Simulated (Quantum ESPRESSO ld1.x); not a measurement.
The numbers below are computed, except where a source is named.
Problem. All-electron atom: Am XII in [Hg] 5f2 6p2 (the NIST ground configuration). Level of theory: non-relativistic Kohn-Sham, PBEsol, spin-unpolarised, spherical densities, point nucleus; relativity is left out, which matters for an element this heavy (ld1.x of Quantum ESPRESSO 7.5). Some entries of the table are withheld. Estimate them.

orbital  occ.  eigenvalue (eV)  <r^2> (bohr^2)
1s          2          -107536       0.0003384
2s          2         -18921.9        0.005184
2p          6         -18334.1        0.003802
3s          2         -4952.54         0.03108
3p          6         -4662.86         0.02830
3d         10         -4121.15         0.02134
4s          2         -1401.12          0.1380
4p          6         -1265.88          0.1380
4d         10         -1013.22          0.1357
4f         14         -662.119             (1)
5s          2         -439.658          0.5604
5p          6         -385.467          0.6029
5d         10         -289.373          0.7166
6s          2              (2)           2.113
5f          2         -173.983             (3)
6p          2         -162.234           2.374
6d          0         -128.716           3.064
7s          0         -99.8091           6.145
7p          0         -91.0067           6.901

Solution. 
(1) 4f <r^2> (bohr^2): 0.1250
(2) 6s eigenvalue (eV): -181.992
(3) 5f <r^2> (bohr^2): 1.072

The run behind this took 0.74 s of wall time on one thread (processor not recorded).
